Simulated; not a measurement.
## Nudged elastic band run: CH2FOSi

Input:

```yaml
crystal:
  periodic: [false, false, false]
  atoms:
    - { symbol: C, position_ang: [-0.713362, 0.967087, -0.691959] }
    - { symbol: Si, position_ang: [-0.119, -0.424563, -0.076577] }
    - { symbol: O, position_ang: [1.080045, -0.644749, 0.992324] }
    - { symbol: F, position_ang: [-0.6131, -1.881949, -0.424261] }
    - { symbol: H, position_ang: [-1.143496, 1.839615, -1.120817] }
    - { symbol: H, position_ang: [1.508913, 0.144558, 1.321279] }
magnetization:
  spin_polarized: true
  initial_magnetization: 1
basis:
  gaussian: { orbitals: "6-31G*" }
hamiltonian:
  xc: { name: BHLYP }
  dispersion: d4
neb:
  order_check: false
  images: 3
  f_tol: 0.05
  max_iterations: 60
  climbing: true
  final_atoms:
    - { symbol: C, position_ang: [-0.80253553, 1.0240615, -0.86569898] }
    - { symbol: Si, position_ang: [-0.10109652, -0.18062607, -0.01229512] }
    - { symbol: O, position_ang: [1.10033901, -0.06092147, 1.06951065] }
    - { symbol: F, position_ang: [-0.35554357, -1.73045929, -0.25077757] }
    - { symbol: H, position_ang: [-1.38436304, 1.81481088, -1.27398149] }
    - { symbol: H, position_ang: [1.54319965, -0.86686656, 1.33323152] }
  initial_path:
    images:
      - { positions_ang: [[-0.713362, 0.967087, -0.691959], [-0.119, -0.424563, -0.076577], [1.080045, -0.644749, 0.992324], [-0.6131, -1.881949, -0.424261], [-1.143496, 1.839615, -1.120817], [1.508913, 0.144558, 1.321279]] }
      - { positions_ang: [[-0.60472316, 1.16997331, -0.70395981], [-0.10140253, -0.33745614, -0.11856501], [1.1833032, -0.55346929, 0.82648109], [-0.58890229, -1.83473348, -0.28498069], [-1.29028264, 1.67674306, -1.18428953], [1.40200741, -0.12105846, 1.46530294]] }
      - { positions_ang: [[-0.49608431, 1.37285963, -0.71596061], [-0.08380506, -0.25034929, -0.16055302], [1.28656141, -0.46218958, 0.66063818], [-0.56470457, -1.78751796, -0.14570038], [-1.43706928, 1.51387113, -1.24776206], [1.29510182, -0.38667493, 1.60932688]] }
      - { positions_ang: [[-0.64930992, 1.19846057, -0.7908298], [-0.09245079, -0.21548768, -0.08642407], [1.19345021, -0.26155552, 0.86507442], [-0.46012407, -1.75898863, -0.19823898], [-1.41071616, 1.664341, -1.26087178], [1.41915074, -0.62677074, 1.4712792]] }
      - { positions_ang: [[-0.80253553, 1.0240615, -0.86569898], [-0.10109652, -0.18062607, -0.01229512], [1.10033901, -0.06092147, 1.06951065], [-0.35554357, -1.73045929, -0.25077757], [-1.38436304, 1.81481088, -1.27398149], [1.54319965, -0.86686656, 1.33323152]] }
```

Run as:

```bash
$ dft run input.yaml --threads 1 --pin off --max-ram 2048MiB --backend cpu --events-out ev --progress --plain --runs-dir out
```

Output, in part (warnings, iteration lines, the closing report on the highest movable image, with atoms numbered from 0):

```
NEB end point (image 0): max|allowed force component| = 1.257e-2 eV/Å (the criterion of neb.relax_end_points is 1.000e-2)
NEB end point (image 4): max|allowed force component| = 7.989e-3 eV/Å (the criterion of neb.relax_end_points is 1.000e-2)
NEB iter   1: max|band force component| = 2.154e1 eV/Å  barrier→ = 2.4789 eV  barrier← = 2.4484 eV  Δτ_max = 0.1821 Å  (345 SCF iters)
NEB iter   2: max|band force component| = 1.104e0 eV/Å  barrier→ = 0.7784 eV  barrier← = 0.7479 eV  Δτ_max = 0.1990 Å  (171 SCF iters)
NEB iter   3: max|band force component| = 1.409e0 eV/Å  barrier→ = 0.4120 eV  barrier← = 0.3815 eV  Δτ_max = 0.0985 Å  (169 SCF iters)
NEB iter   4: max|band force component| = 8.956e-1 eV/Å  barrier→ = 0.2693 eV  barrier← = 0.2388 eV  Δτ_max = 0.0925 Å  (145 SCF iters)
NEB iter   5: max|band force component| = 4.363e-1 eV/Å  barrier→ = 0.1974 eV  barrier← = 0.1669 eV  CI = image 2  Δτ_max = 0.0944 Å  (133 SCF iters)
NEB iter   6: max|band force component| = 3.656e-1 eV/Å  barrier→ = 0.1583 eV  barrier← = 0.1277 eV  CI = image 2  Δτ_max = 0.0932 Å  (135 SCF iters)
NEB iter   7: max|band force component| = 3.508e-1 eV/Å  barrier→ = 0.1291 eV  barrier← = 0.0985 eV  CI = image 2  Δτ_max = 0.0941 Å  (137 SCF iters)
NEB iter   8: max|band force component| = 4.839e-1 eV/Å  barrier→ = 0.1138 eV  barrier← = 0.0832 eV  CI = image 2  Δτ_max = 0.0472 Å  (131 SCF iters)
NEB iter   9: max|band force component| = 2.849e-1 eV/Å  barrier→ = 0.1088 eV  barrier← = 0.0782 eV  CI = image 2  Δτ_max = 0.0368 Å  (135 SCF iters)
NEB iter  10: max|band force component| = 1.184e-1 eV/Å  barrier→ = 0.1054 eV  barrier← = 0.0749 eV  CI = image 2  Δτ_max = 0.0312 Å  (130 SCF iters)
NEB iter  11: max|band force component| = 8.822e-2 eV/Å  barrier→ = 0.1034 eV  barrier← = 0.0728 eV  CI = image 2  Δτ_max = 0.0256 Å  (123 SCF iters)
NEB iter  12: max|band force component| = 9.669e-2 eV/Å  barrier→ = 0.1018 eV  barrier← = 0.0713 eV  CI = image 2  Δτ_max = 0.0128 Å  (121 SCF iters)
NEB iter  13: max|band force component| = 1.414e-1 eV/Å  barrier→ = 0.1009 eV  barrier← = 0.0704 eV  CI = image 2  Δτ_max = 0.0064 Å  (120 SCF iters)
NEB iter  14: max|band force component| = 4.133e-2 eV/Å  barrier→ = 0.1006 eV  barrier← = 0.0700 eV  CI = image 2  Δτ_max = 0.0000 Å  (266 SCF iters)
Total energy: -13706.57039335 eV, -503.7071713083 hartree
Atom 0 at    -0.805900     0.995828    -0.698224 Å, force     0.027299    -0.001861    -0.020929 eV/Å
Atom 1 at    -0.039363    -0.348886    -0.153028 Å, force    -0.009645     0.020753     0.017314 eV/Å
Atom 2 at     1.358775    -0.433068     0.666604 Å, force     0.002124    -0.000847    -0.002657 eV/Å
Atom 3 at    -0.695903    -1.790785    -0.155347 Å, force    -0.004784    -0.019183    -0.003604 eV/Å
Atom 4 at    -1.188227     1.813589    -1.262002 Å, force    -0.013743     0.000340     0.011218 eV/Å
Atom 5 at     1.370619    -0.236680     1.601986 Å, force    -0.001252     0.000797    -0.001342 eV/Å
Dipole moment:     0.136614     0.126917     0.319828 e Å
```

The forces met the threshold. Another band between the same ends (5 images) ends at a top of the same energy, where a vibrational analysis finds 1 clearly imaginary mode. So few images can step over the top or miss a turn of the path.

Final band (atoms are numbered from 1 in the order of the input):

```
image  path coordinate (Å)  energy (kcal/mol)  dihedral F4–Si2–O3–H6 (°)
    0                 0.00                0.0                        180
    1                 0.41                1.2                       -137
    2                 0.81                2.3                        -93
    3                 1.38                1.1                        -37
    4                 1.94                0.7                          7
```

Run time: 2.9 min on 1 thread of Arm Neoverse V1, on a shared host, peak memory 0.16 GiB.
